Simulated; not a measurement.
Consider the cleavage of the Si–Si bond: `[AlH2][O]C[SiH2][SiH3]` + `B[SiH2]N` → `B[SiH2]N[SiH3]` + `[AlH2][O]C[SiH3]`.

Program: an electronic-structure code. Geometries: PBE0-D4/def2-TZVP. ΔE: electronic, gas phase. CCSD(T)/CBS is the MP2 limit (def2-TZVPP, def2-QZVPP) plus CCSD(T) − MP2 in def2-TZVPP, frozen cores. Functionals use def2-TZVPP. Each species was taken in one conformer, which may not be the lowest.

Problem. Is it downhill or uphill in electronic energy at CCSD(T)/CBS, and by how much? (Best estimate.)

Solution. The program gave: Downhill: ΔE = -53.3 kJ/mol.

Problem. What do these levels give: PBE-D4, r2SCAN-D4, PBE0-D4, B2PLYP, r2SCAN, PBE0, MP2/def2-TZVPP, CCSD/def2-TZVPP, CCSD(T)/def2-TZVPP, SCS-MP2/def2-QZVPP, HF/CBS(def2), CCSD/CBS(def2)? (Best estimate.)

Solution. Computed: PBE-D4 -32.4, r2SCAN-D4 -45.4, PBE0-D4 -38.7, B2PLYP -55.5, r2SCAN -45.4, PBE0 -38.3, MP2/def2-TZVPP -61.0, CCSD/def2-TZVPP -55.8, CCSD(T)/def2-TZVPP -53.7, SCS-MP2/def2-QZVPP -64.0, HF/CBS(def2) -71.4, CCSD/CBS(def2) -55.4 kJ/mol.

Largest T1 diagnostic among the species: 0.014.

In def2-TZVPP, CCSD(T) changes the Hartree–Fock value by +16.0 kJ/mol (the triples alone add +2.1 kJ/mol) and MP2 changes it by +8.7 kJ/mol. From PBE to PBE0 (25 % exact exchange), in def2-TZVPP and without D4, ΔE moves by −6.5 kJ/mol.

Wall times of runs on species here (9 to 14 atoms): PBE-D4/def2-TZVPP single point (4 runs), 2.2 to 4.2 s each; r2SCAN-D4/def2-TZVPP single point (4 runs), 4.5 to 8 s each; PBE0-D4/def2-TZVP relaxation (4 runs), 23 to 77 s each; CCSD(T)/def2-TZVPP single point (4 runs), 33 s to 17 min each. They ran on 2 to 4 threads of Arm Neoverse V1 or Arm Neoverse V2. The hosts were shared with other jobs. The program was a development build.
